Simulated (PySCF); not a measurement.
## Frontier orbitals and the lowest excitations

Species: C5H12P2.
Z-matrix (Å and degrees, GFN2-xTB geometry), rows numbered from 1:
```
C 
C   1  1.4907
C   2  1.3263  1  124.61
P   3  1.8125  2  125.21  1  -177.07
C   4  1.8717  3   97.51  2  -114.70
C   5  1.5226  4  110.84  3   168.48
P   6  1.8680  5  110.79  4   179.82
H   1  1.0901  2  110.00  3   119.33
H   1  1.0900  2  110.13  3  -122.31
H   1  1.0874  2  111.17  3    -1.33
H   2  1.0831  1  115.57  3  -179.80
H   3  1.0846  2  120.35  1    -1.50
H   4  1.4019  3   95.95  2   -18.46
H   5  1.0939  4  109.75  3    45.79
H   5  1.0954  4  107.37  3   -71.30
H   6  1.0945  5  109.94  4   -61.61
H   6  1.0926  5  110.52  4    57.54
H   7  1.3947  6   95.31  5   -74.06
H   7  1.3940  6   95.16  5  -166.66
```

Level of theory: PySCF 2.14.0, density-fitted response routines, TDDFT CAM-B3LYP/def2-SVPD, vertical, gas phase, core orbitals frozen in the response.

Kohn–Sham orbitals with the atoms that hold most of them (Löwdin shares over 4%, at most four atoms; ? is withheld):

```json
{"orbital": "LUMO+2", "ε (eV)": "1.52", "atoms": "C1 25%, C2 15%, C3 10%, H9 9%"}
{"orbital": "LUMO+1", "ε (eV)": "1.14", "atoms": "P7 13%, C3 13%, C2 11%, P4 10%"}
{"orbital": "LUMO", "ε (eV)": "1.02", "atoms": "?"}
{"orbital": "HOMO", "ε (eV)": "-7.76", "atoms": "?"}
{"orbital": "HOMO-1", "ε (eV)": "-8.58", "atoms": "P7 64%, C6 14%, H18 8%, H19 7%"}
{"orbital": "HOMO-2", "ε (eV)": "-9.39", "atoms": "C3 26%, P4 23%, C2 17%, C5 8%"}
{"orbital": "HOMO-3", "ε (eV)": "-10.24", "atoms": "P4 16%, P7 15%, C5 15%, C6 13%"}
```

**Question.** Give the leading atoms of the HOMO.

**Answer.** P4 (bonded to 2 C and H) 43%; C3 (bonded to C, P and H) 16%; C2 (bonded to 2 C and H) 16%; C5 (bonded to C, P and 2 H) 10%. By element: phosphorus 43% or more, carbon 41% or more.

**Question.** Give the leading atoms of the LUMO.

**Answer.** C2 (bonded to 2 C and H) 16%; C3 (bonded to C, P and H) 14%; P4 (bonded to 2 C and H) 14%; P7 (bonded to C and 2 H) 10%. By element: carbon 31% or more, phosphorus 23%.

**Question.** The HOMO–LUMO gap is 8.78 eV. Where does the response calculation put the lowest singlet, and from which orbitals?

**Answer.** S1 is at 5.82 eV (f = 0.300), 2.96 eV below the gap, made of HOMO→LUMO (63%), HOMO→LUMO+1 (30%). 

Next come S2 at 6.14 eV (f 0.066), HOMO→LUMO+1 (47%), HOMO→LUMO (22%), HOMO→LUMO+5 (10%); S3 at 6.41 eV (f 0.028), HOMO→LUMO+2 (58%), HOMO→LUMO+3 (20%); S4 at 6.51 eV (f 0.063), HOMO-1→LUMO+1 (41%), HOMO-1→LUMO (40%); S5 at 6.85 eV (f 0.0037), HOMO→LUMO+3 (49%), HOMO→LUMO+2 (18%).

One conformer stands for the species.

Timing: the TDDFT CAM-B3LYP/def2-SVPD run behind this (19 atoms in its input) took 2.2 min of wall time on one thread of Intel Xeon Platinum 8488C, with a peak memory of 1.1 GiB. The host was shared, so the time is rough.
